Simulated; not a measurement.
Lu (SMILES [Lu]), doublet (typed; the unrestricted solution is spin-contaminated) (core potentials on Lu).

Input for the program:
Input:
```yaml
crystal:
  periodic: [false, false, false]
  atoms:
    - {symbol: Lu, position_ang: [0.00000000, 0.00000000, 0.00000000]}
basis:
  gaussian:
    orbitals: def2-SV_P_.json
hamiltonian:
  xc: hf
magnetization: {spin_polarized: true, initial_magnetization: 1}
```
The basis file holds def2-SV(P) in the JSON format of the Basis Set Exchange.

**Question.** Predict the number of basis functions from HF/def2-SV(P).

**Answer.** 72

**Question.** Give the total energy at the level HF/def2-SV(P).

**Answer.** -1232.3431 Eh

**Question.** Roughly what does it cost on one core?

**Answer.** roughly 20 core-seconds.
